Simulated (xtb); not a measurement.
Input for xtb:
```
$ xtb mol.xyz --gfn 1 --chrg 1 --uhf 1 --vipea --json

# file mol.xyz
3

S     -0.00000000    -0.00000000    -1.55963386
C      0.00000000     0.00000000     0.00000000
S      0.00000000     0.00000000     1.55963386
```

**Question.** What does this run give for the vertical ionisation energy (with the method's empirical shift), vertical electron affinity (with the method's empirical shift)?

**Answer.** 
```
Property                                                          Result
--------------------------------------------------------------  --------
vertical ionisation energy (with the method's empirical shift)  21.42 eV
vertical electron affinity (with the method's empirical shift)  11.52 eV
```
